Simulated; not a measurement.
Results at the PBE0-D4/def2-TZVP geometry: zero-point energy (PBE0-D4/def2-TZVP) 47.7 kJ/mol; size of the dipole moment (PBE/def2-TZVPP) 0.06 D; HOMO–LUMO gap (ωB97M-V/def2-TZVPP) 11.02 eV.

(1) Which molecule gave them?
A. `CC(Cl)I`
B. `FC(F)(Cl)Br`
C. `F/C(Cl)=C(/F)Br`
D. `FC(Br)(Br)Br`

Results:

(1) C. The others give `FC(Br)(Br)Br`: 24.9, 0.30, 10.44; `CC(Cl)I`: 148.4, 1.83, 10.31; `FC(F)(Cl)Br`: 33.2, 0.30, 11.99.

Wall-clock times of runs on species here: PBE0-D4/def2-TZVP vibrational analysis (4 runs), 61 s to 2.2 min each. They ran on 2 to 4 threads of Arm Neoverse V1 or Arm Neoverse V2 (where recorded). Some shared hosts; development build.
